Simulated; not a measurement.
Species: Mg+. Configuration: [Ne] 3s1. Calculated with a radial shooting solver on a logarithmic mesh with Libxc functionals: scalar-relativistic Kohn-Sham, r2SCAN, spin-unpolarised, spherical densities, finite nucleus; meta-GGA in the generalised Kohn-Sham scheme; Fermi nuclear charge, rms radius 3.057 fm.

Normalised radial functions P(r) = r R(r), r in bohr:

| r | 1s |
|---|---|
| 0.005345 | 0.4071 |
| 0.007785 | 0.5750 |
| 0.01143 | 0.8069 |
| 0.01665 | 1.1025 |
| 0.02425 | 1.4643 |
| 0.03531 | 1.8666 |
| 0.05143 | 2.2423 |
| 0.07491 | 2.4728 |
| 0.1091 | 2.4120 |
| 0.1589 | 1.9736 |
| 0.2314 | 1.2556 |
| 0.3371 | 0.5606 |
| 0.4948 | 0.1481 |
| 0.7207 | 0.0196 |
| 1.05 | 0.0009 |
| 1.529 | 0.0000 |
| 2.227 | 0.0000 |
| 3.243 | 0.0000 |
| 4.723 | 0.0000 |
| 6.879 | 0.0000 |
| 10.02 | 0.0000 |

1s: eigenvalue -1278.2 eV, 0 radial nodes, <r> = 0.131 bohr, 90 % of the charge inside 0.233 bohr.

Cost: the calculation behind this took 0.11 s of wall time on one thread of Arm Neoverse N1. The host was shared with other jobs, which can slow a run.
